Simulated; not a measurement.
Results of a calculation; reference values are marked as such.
The thorium ion Th4+, configuration [Rn]. Code: a radial shooting solver on a logarithmic mesh with Libxc functionals. Model: scalar-relativistic Kohn-Sham, LDA (Slater exchange, Perdew-Wang correlation), spin-polarised, spherical densities, point nucleus.

Unscreened Slater integrals over Kohn-Sham orbitals (cm^-1). They are taken over the spin-up orbitals.

integral,value
"F0(6p,6p)",109110
"F2(6p,6p)",60110
"F0(6p,6s)",117800
"G1(6p,6s)",74599
"F0(6p,5d)",131970
"F2(6p,5d)",45609
"G1(6p,5d)",14154
"G3(6p,5d)",13461
"F0(6p,5p)",135090
"F2(6p,5p)",39117
"G0(6p,5p)",6882.0
"G2(6p,5p)",9489.9
"F0(6s,6s)",130260
"F0(6s,5d)",152590
"G2(6s,5d)",27582
"F0(6s,5p)",157270
"G1(6s,5p)",14056
"F0(5d,5d)",212650
"F2(5d,5d)",112820
"F4(5d,5d)",76739
"F0(5d,5p)",229070
"F2(5d,5p)",119510
"G1(5d,5p)",148720
"G3(5d,5p)",93703
"F0(5p,5p)",251110
"F2(5p,5p)",135550

Time and hardware: the calculation behind this took 0.35 s (wall time) on one thread (processor not recorded).
